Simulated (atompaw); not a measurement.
**Logarithmic derivatives: berkelium, PAW (atompaw)**

| Item | Value |
| --- | --- |
| Element | Bk (Z = 97) |
| Generator | atompaw 4.2.0.5 |
| Type | PAW |
| Functional | PBE |
| Relativity | scalar-relativistic |
| Frozen core | [Xe] 4f14 5d10 5f8 |
| Valence charge | 11 |
| Reference configuration | 6s2 6p6 6d1 7s2 7p0 |
| Partial waves | 6s (bound): rc 1.45 bohr; 7s (bound): rc 2.05 bohr; 6p (bound): rc 2.90 bohr; 7p (bound, empty): rc 3.00 bohr; 6d (bound): rc 3.00 bohr; 6d channel at 2.3 Ry: rc 3.00 bohr |
| Local potential | bessel scheme, radius 2.35 bohr |
| Core correction | smooth core density matched at 1.95 bohr |
| Augmentation charge | besselshape compensation charge, radius 2.75 bohr; PAW radius 3.00 bohr; waves and projectors: custom polynom2 7 10 vanderbiltortho |

The phase is arctan(r·u′/u) with u = r·R(r), unwrapped; energies in Ry, scanned from -6 to 5 Ry. A pole is an energy at which the radial function vanishes at the test radius. The pseudo phase is shifted by a multiple of π to meet the all-electron one at the reference energy, and phase errors are pseudo minus all-electron; the curves can meet again beyond the range given. Levels narrower than the energy grid can be missing from the lists of poles.

```csv
channel,radius (bohr),reference energy (Ry),"poles, all-electron","poles, pseudo",unbroken range about the reference energy with phases within 0.05 rad,phase error 1 Ry above the reference energy (rad)
s,3.01,-0.34,"-4.24, 1.93","-4.24, 1.83",below 3.1,-0.004
p,3.01,-0.08,"-1.80, 3.76","-1.80, 3.50",the whole range,-0.031
d,3.01,-0.14,0.72,0.73,below 3.1,+0.002
```

Phases in the d channel:

```csv
E (Ry),all-electron,pseudo
-6.00,1.433,1.435
-5.76,1.430,1.432
-5.52,1.426,1.429
-5.28,1.423,1.425
-5.04,1.419,1.422
-4.80,1.415,1.418
-4.56,1.411,1.413
-4.32,1.406,1.409
-4.08,1.401,1.403
-3.84,1.395,1.398
-3.60,1.389,1.391
-3.36,1.382,1.384
-3.12,1.373,1.376
-2.88,1.364,1.367
-2.64,1.353,1.356
-2.40,1.341,1.344
-2.16,1.325,1.328
-1.92,1.306,1.310
-1.68,1.282,1.285
-1.44,1.250,1.253
-1.20,1.203,1.206
-0.96,1.130,1.134
-0.72,0.999,1.002
-0.48,0.697,0.700
-0.24,-0.133,-0.133
0.00,-1.013,-1.013
0.24,-1.342,-1.341
0.48,-1.486,-1.484
0.72,-1.570,-1.568
0.96,-1.628,-1.626
1.20,-1.676,-1.675
1.44,-1.721,-1.719
1.68,-1.767,-1.766
1.92,-1.821,-1.820
2.16,-1.890,-1.890
2.40,-1.988,-1.988
2.64,-2.148,-2.146
2.88,-2.447,-2.434
3.12,-3.021,-2.973
3.36,-3.697,-3.629
3.60,-4.098,-4.044
3.84,-4.301,-4.259
4.08,-4.417,-4.381
4.32,-4.490,-4.459
4.56,-4.542,-4.512
4.80,-4.580,-4.552
```

The atompaw run behind this took 9.7 s (wall time) on one thread (processor not recorded).
